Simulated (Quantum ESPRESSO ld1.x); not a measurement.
Results of a calculation; reference values are marked as such.
All-electron atom: Am XLII in [Kr] 4d10 4f8. Level of theory: scalar-relativistic Kohn-Sham, LDA (Slater exchange, VWN5 correlation), spin-polarised, spherical densities, point nucleus; open shells are filled with parallel spins first (ld1.x of Quantum ESPRESSO 7.5).

Radial electron density D(r) = 4 pi r^2 rho(r):

```
   r/bohr * D(r) (the largest magnitude, 188, reaches the edge; | marks zero)
 0.001754 |              *
  0.00223 |                  *
 0.002835 |                       *
 0.003632 |                             *
 0.004618 |                                  *
  0.00587 |                                      *
 0.007462 |                                       *
 0.009487 |                                       *
  0.01206 |                                     *
  0.01533 |                                   *
  0.01949 |                                   *
  0.02478 |                                         *
   0.0315 |                                                  *
  0.04004 |                                                      *
   0.0509 |                                                  *
  0.06471 |                                           *
  0.08226 |                                            *
   0.1046 |                                                   *
   0.1329 |                                               *
   0.1704 |                                 *
   0.2166 |                            *
   0.2753 |                                *
     0.35 |                         *
   0.4449 |          *
   0.5656 | *
    0.719 *
    0.914 *
```

D(r) has 4 maxima, at r = 0.00802, 0.0404, 0.112, 0.280 bohr, and minima at 0.0165, 0.0718, 0.208 bohr, inside which lie 1.84, 10.84, 30.27 electrons.

Time and hardware: the run behind this took 1 s on one thread (processor not recorded).
